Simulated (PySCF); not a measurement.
**Static response to an electric field**

Compound: MoOMe4, C₄H₁₂MoO (singlet state).
Structure used (PBE0-D3(BJ)/def2-SVP), in Å, numbered top down from 1:
```xyz
18
C4H12MoO angstrom
Mo    -0.1707    0.1731    0.6210
O      0.0251   -0.0257    2.2563
C      1.8663   -0.0490   -0.1174
H      2.4619    0.7888    0.2744
H      1.8618    0.0035   -1.2171
H      2.3337   -0.9916    0.1894
C      0.2478    2.1160   -0.0785
H      0.4562    2.2067   -1.1550
H      1.0246    2.6436    0.4929
H     -0.7235    2.6106    0.1485
C     -2.1177   -0.2305   -0.0559
H     -2.5489    0.7905    0.0615
H     -2.6734   -0.9021    0.6145
H     -2.2388   -0.5592   -1.0978
C      0.0125   -1.8730   -0.1176
H     -0.9082   -2.4331    0.0995
H      0.8562   -2.3816    0.3648
H      0.1788   -1.8702   -1.2057
```

Level: CAM-B3LYP/def2-SVPD (PySCF), static field, nuclei fixed, core orbitals frozen in the response. The polarisability tensor in these axes (au):

```
x   109.73   3.59  -0.84
y     3.59 109.21   0.68
z    -0.84   0.68  86.18
```

**Question.** What are the eigenvalues, a third of the trace, and Δα (Δα² = ½Σ(αi − αj)² over the three pairs)?

**Answer.** Principal values 86.12, 105.93 and 113.08 au; mean 101.71 au = 15.07 Å³ = 16.77 × 10⁻⁴⁰ C²·m²/J; Δα = 24.18 au (24 % of the mean).

**Question.** What is the dipole moment, and where does it point?

**Answer.** (-1.23, 1.25, -1.92) D, 2.60 D in size, pointing from the negative to the positive side. Measured along this direction, the outermost atoms are H17 and H6 at the negative end and H8 and H14 at the positive end.

**Question.** What depolarisation ratio follows for Rayleigh scattering of linearly polarised light, taking the static tensor?

**Answer.** ρ = 3Δα²/(45ᾱ² + 4Δα²) = 1754.7/(465503 + 2339.6) = 0.00375.

**Question.** Along which axes do the principal values lie, and how far do the nuclei extend along each?

**Answer.** Largest value along (0.73, 0.68, -0.01), where the nuclei span 5.12 Å; middle along (-0.68, 0.73, 0.05), 4.72 Å; least along (0.04, -0.04, 1.00), 3.47 Å. The response follows the extents in order.

**Question.** Find the Langevin capture rate constant for H3O+ (19.018 u) meeting this molecule (173.994 u), k = 2.342 × 10⁻⁹ cm³/s × √(α in Å³ / reduced mass in u).

**Answer.** The reduced mass is 17.14 u, so k = 2.20 × 10⁻⁹ cm³/s. The formula leaves out the permanent dipole, which adds to the capture rate.

**Question.** Form Σ f/ω² (atomic units) for the 10 lowest TDDFT singlets, given as eV and f, and set it beside the mean polarisability, which is this sum over all singlets: 2.92, 0.0038; 3.12, 0.0047; 3.97, 0.0220; 4.90, 0.0300; 5.00, 0.0004; 5.10, 0.0008; 5.30, 0.0001; 5.54, 0.0131; 5.65, 0.0028; 5.87, 0.0174.

**Answer.** They add up to 3.44 au, 3.4 % of the 101.71 au; the largest single term is 1.03 au, from the state at 3.97 eV. Terms in order: 0.33, 0.36, 1.03, 0.92, 0.01, 0.02, 0.00, 0.32, 0.07, 0.37 au. Higher excitations give the rest. The strengths listed sum to 0.095.

Geometry: PBE0-D3(BJ)/def2-SVP; no solvent, vibrations or thermal averaging. Atoms past krypton carry effective core potentials; spin–orbit coupling is left out.

The run behind these numbers computed excited states as well. The run took 2.8 min (with the writing of density and orbital grids) on an Intel Xeon at 2.50 GHz with one thread, shared host with 64 logical CPUs at a one-minute load of 62, and the process peaked at 1.3 GiB of memory.
